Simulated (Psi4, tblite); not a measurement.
Interaction energy of ClF ··· C6H6 (SMILES FCl and c1ccccc1), singlet. Monomers: optimised at B3LYP-D3(BJ) (def2-TZVP), held rigid. Orientation: a higher rigid-body minimum at GFN2-xTB. The monomers approach along the line of their centres of mass (distance R); nothing else relaxes.

Geometry at R = 3.28 Å (first 2 atoms: monomer A):
```
14

F      0.8205     0.0000     0.0000
Cl    -0.8205     0.0000     0.0000
C     -2.4808    -1.3649     2.7447
C     -2.1994    -0.0797     3.1947
C     -0.8843     0.2972     3.4431
C      0.1499    -0.6103     3.2418
C     -0.1317    -1.8954     2.7918
C     -1.4468    -2.2725     2.5434
H     -3.5045    -1.6588     2.5513
H     -3.0041     0.6272     3.3516
H     -0.6653     1.2978     3.7934
H      1.1736    -0.3163     3.4353
H      0.6729    -2.6023     2.6349
H     -1.6657    -3.2731     2.1931
```

GFN2-xTB (tblite); SAPT0/jun-cc-pVDZ, frozen core (Psi4).

Interaction energies in kJ/mol:

```json
[
 {"R / Å": "2.70", "GFN2-xTB": "6.90"},
 {"R / Å": "2.90", "GFN2-xTB": "-5.08"},
 {"R / Å": "3.10", "GFN2-xTB": "-9.04"},
 {"R / Å": "3.28", "GFN2-xTB": "-9.71"},
 {"R / Å": "3.45", "GFN2-xTB": "-9.39"},
 {"R / Å": "3.66", "GFN2-xTB": "-8.51"},
 {"R / Å": "3.99", "GFN2-xTB": "-6.79"},
 {"R / Å": "4.27", "GFN2-xTB": "-5.37"},
 {"R / Å": "4.82", "GFN2-xTB": "-3.18"},
 {"R / Å": "5.52", "GFN2-xTB": "-1.55"},
 {"R / Å": "6.48", "GFN2-xTB": "-0.58"},
 {"R / Å": "7.77", "GFN2-xTB": "-0.16"}
]
```

### Question
What does SAPT0/jun-cc-pVDZ give at the same points?

### Answer
2.70: 41.83; 2.90: 15.64; 3.10: 2.74; 3.28: -2.55; 3.45: -4.60; 3.66: -5.15; 3.99: -4.41; 4.27: -3.50; 4.82: -2.11; 5.52: -1.13; 6.48: -0.55; 7.77: -0.25 (kJ/mol).
